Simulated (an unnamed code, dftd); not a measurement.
Species: AlH₅S, charge 0, singlet. AlH5S (SMILES S.[AlH3]).
B3LYP-D3(BJ)/def2-TZVP minimum from the unnamed code:
```xyz
7

Al    -1.0001    -0.8885     0.2472
H     -0.3750    -1.4913     1.5770
H     -2.1657     0.1847     0.3568
H     -0.8474    -1.7097    -1.1048
S      0.8741     0.8374    -0.1326
H      1.8392    -0.0124    -0.5260
H      0.5639     1.1814    -1.3950
```

Property: atomisation energy (electronic, to ground-state atoms), in kcal/mol. Radicals and triplets start from unrestricted determinants; spin-orbit coupling is neglected. Cores are frozen in correlated methods. Rows without X2C or -DK are non-relativistic. CBS(X,Y): correlation extrapolated as X^-3, Hartree-Fock from the larger set (Q,5: extrapolated as (X+1)exp(-9√X)). A bracket is a step between two methods taken in the basis named. Functionals run without relativity, which enters their misses. Double hybrids freeze cores in their MP2 part. 'core' is core correlation in cc-pwCVTZ (1s frozen past Ne), 'X2C' scalar relativity in cc-pVTZ-DK, both at CCSD(T). For partners of very few electrons the exact lower level stands in for a higher one.

| level | program | atomisation energy (kcal/mol) | difference against the last row |
|---|---|---|---|
| PBE-D3(BJ)/def2-TZVPD | unnamed code + dftd3 | 402.0 | -8.1 |
| r2SCAN-D4/def2-TZVPD | unnamed code + dftd4 | 409.3 | -0.8 |
| B3LYP-D3(BJ)/def2-TZVPD | unnamed code + dftd3 | 409.8 | -0.3 |
| PBE0/def2-TZVPD | unnamed code | 398.9 | -11.2 |
| CAM-B3LYP-D3(BJ)/def2-TZVPD | unnamed code + dftd3 | 410.0 | -0.1 |
| wB97M-V/def2-TZVPD | unnamed code | 411.6 | 1.5 |
| B2PLYP/def2-TZVPD | unnamed code | 400.0 | -10.1 |
| CCSD/cc-pV(D+d)Z | unnamed code | 379.9 | -30.2 |
| CCSD/CBS(cc-pV(Q+d)Z,cc-pV(5+d)Z) | unnamed code | 407.5 | -2.6 |
| CCSD(T)/cc-pV(D+d)Z | unnamed code | 382.3 | -27.8 |
| CCSD(T)/CBS(cc-pV(T+d)Z,cc-pV(Q+d)Z) + core + X2C | unnamed code | 410.7 | 0.6 |
| CCSDT(Q)/cc-pV(D+d)Z | unnamed code | 382.6 | -27.5 |
| CCSDT(Q)/cc-pV(T+d)Z | unnamed code | 401.6 | -8.5 |
| CCSD(T)/CBS(cc-pV(Q+d)Z,cc-pV(5+d)Z) + [CCSDT(Q) - CCSD(T)]/cc-pV(T+d)Z + core + X2C | unnamed code | 410.1 | 0.0 |
